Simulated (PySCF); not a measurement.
Ranking problems on computed properties.

Species are written as SMILES; each is one conformer at its optimised geometry, gas phase, non-relativistic unless stated; the electronic structure was computed with PySCF and density fitting.

The conformers computed, where there is a choice (atom-mapped SMILES and torsion angles):
- `[CH:1]#[C:2][C:3](=[C:4]=[O:5])[CH2:6][F:7]`: C2–C3–C6–F7 94°
- `[O:1]=[CH:2][c:3]1[c:4]2[cH:5][cH:6][c:7]-2[c:8]1[SiH3:9]`: O1–C2–C3–C4 179°
- `[O:1]=[S:2](=[O:3])([Cl:4])[C@@H:5]([F:6])[CH2:7][F:8]`: O1–S2–C5–F6 -73°, S2–C5–C7–F8 50°
- `[CH:1]#[C:2][C:3](=[O:4])/[CH:5]=[CH:6]/[F:7]`: C2–C3–C5–C6 180°
- `[CH2:1]=[CH:2][c:3]1[c:4]([F:5])[c:6]1=[O:7]`: C1–C2–C3–C4 180°
- `[CH:1]#[C:2][C:3](=[O:4])/[CH:5]=[CH:6]\[F:7]`: C2–C3–C5–C6 0°

The conformers of `NP1CCSCC1` and `C[C@H]1CCNN1C` aren't listed.

(1) Rank by electronic spatial extent ⟨r²⟩ about the centre of nuclear charge, lowest first (CAM-B3LYP/def2-SVPD at GFN2-xTB geometries).
A. `O=CC1=C2C=CC2=C1[SiH3]`
B. `C#CC(=O)/C=C/F`
C. `C#CC(=C=O)CF`
D. `O=S(=O)(Cl)[C@@H](F)CF`

(2) By how much do the two ends of that ranking differ?

(3) Rank by HOMO–LUMO gap, highest first (CAM-B3LYP/def2-SVPD at GFN2-xTB geometries).
A. `O=Cc1c2ccc-2c1[SiH3]`
B. `C#CC(=O)/C=C\F`
C. `NP1CCSCC1`
D. `C=CC1=C(F)C1=O`
E. `C#CC(=C=O)CF`
F. `C=C(F)C#CC=O`
G. `O=S(=O)([C@H](CF)F)Cl`

(4) Give the two extremes of that set in kcal/mol.

(5) Rank by lowest triplet excitation (Tamm–Dancoff), highest first (TDA CAM-B3LYP/def2-SVPD at GFN2-xTB geometries).
A. `O=S(=O)(Cl)[C@@H](F)CF`
B. `C(#C)C(=O)/C=C\F`
C. `C=Cc1c(F)c1=O`
D. `c1(c2ccc-2c1[SiH3])C=O`
E. `C[C@H]1CCNN1C`
F. `C#CC(=C=O)CF`
G. `C=C(F)C#CC=O`

(6) By how much do the two ends of that ranking differ?

(7) Rank by lowest singlet excitation, lowest first (TDDFT CAM-B3LYP/def2-SVPD at GFN2-xTB geometries).
A. `C#CC(=O)/C=C\F`
B. `C[C@H]1CCNN1C`
C. `C#CC(=C=O)CF`
D. `O=Cc1c2ccc-2c1[SiH3]`
E. `NP1CCSCC1`
F. `O=S(=O)(Cl)[C@@H](F)CF`
G. `C=Cc1c(F)c1=O`

(8) By how much do the two ends of that ranking differ?

(9) Rank by smallest rotational constant, lowest first (GFN2-xTB).
A. `O=C=C(CF)C#C`
B. `C=C(F)C#CC=O`
C. `C=Cc1c(F)c1=O`
D. `C#CC(=O)/C=C\F`
E. `C#CC(=O)/C=C/F`

(10) By how much do the two ends of that ranking differ?

(11) Rank by dipole moment, lowest first (CAM-B3LYP/def2-SVPD at GFN2-xTB geometries).
A. `C#CC(=O)/C=C/F`
B. `C#CC(=C=O)CF`
C. `O=Cc1c2ccc-2c1[SiH3]`
D. `C=CC1=C(F)C1=O`
E. `C#CC(/C=C\F)=O`

(12) Give the two extremes of that set in atomic units.

Answers

(1) C (789 bohr²), B (907 bohr²), D (1163 bohr²), A (1433 bohr²).

(2) By 644 bohr², between `O=Cc1c2ccc-2c1[SiH3]` and `C#CC(=C=O)CF`.

(3) G (10.00 eV), C (8.90 eV), B (8.27 eV), D (7.87 eV), E (7.64 eV), F (7.50 eV), A (6.37 eV).

(4) `O=Cc1c2ccc-2c1[SiH3]`: 147 kcal/mol; `O=S(=O)(Cl)[C@@H](F)CF`: 231 kcal/mol.

(5) E (6.02 eV), A (5.35 eV), C (3.41 eV), B (3.28 eV), F (3.13 eV), G (3.00 eV), D (2.22 eV).

(6) By 3.80 eV, between `C[C@H]1CCNN1C` and `O=Cc1c2ccc-2c1[SiH3]`.

(7) D (3.05 eV), C (3.43 eV), A (3.81 eV), G (4.42 eV), E (5.48 eV), F (6.04 eV), B (6.14 eV).

(8) By 3.09 eV, between `C[C@H]1CCNN1C` and `O=Cc1c2ccc-2c1[SiH3]`.

(9) B (0.980 GHz), E (1.139 GHz), C (1.347 GHz), A (1.401 GHz), D (1.531 GHz).

(10) By 0.551 GHz, between `C#CC(=O)/C=C\F` and `C=C(F)C#CC=O`.

(11) B (1.76 D), A (2.39 D), E (3.18 D), C (3.89 D), D (4.38 D).

(12) `C#CC(=C=O)CF`: 0.69 au; `C=Cc1c(F)c1=O`: 1.72 au.

Cost: 9 timed runs behind this (TDDFT CAM-B3LYP/def2-SVPD; inputs of 10 to 19 atoms) took 23 s to 2.2 min of wall time each (median 35 s), on one thread of various Arm Neoverse and Intel Xeon processors (where recorded). Some hosts were shared with other jobs, which can slow a run.
